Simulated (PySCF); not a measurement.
# Radial density of No⁶³⁺ (nobelium, charge +63)

UHF, [Kr] 4d3, high-spin 4F determinant. All numbers are calculated (PySCF 2.14, the spin-free X2C one-electron Hamiltonian (Gaussian nucleus), in an uncontracted even-tempered set (18 s from 10 bohr⁻², ratio 2.5; 14 p from 13 bohr⁻², ratio 2.5; 8 d from 13 bohr⁻², ratio 2.5; 4 f from 55 bohr⁻², ratio 2.7; 3 g from 83 bohr⁻², ratio 2.7)).

```
r (bohr)  4πr²ρ (e/bohr)  4πr²(ρα − ρβ)
  0.0108           141.5         0.0092
  0.0181           141.1         0.1088
  0.0304           200.7         0.8892
  0.0512           169.9         4.1446
  0.0861           176.3         5.9903
   0.145           122.5         0.0512
   0.244           66.57        14.8407
   0.410           12.48         3.4750
   0.690         0.03879         0.0163
```

Densities and radii are taken from the X2C orbitals without a picture-change correction, which distorts them close to the nucleus.

Spin-orbit coupling is strong in this species (close to jj coupling), so the high-spin LS determinant is a model state, not a physical level.
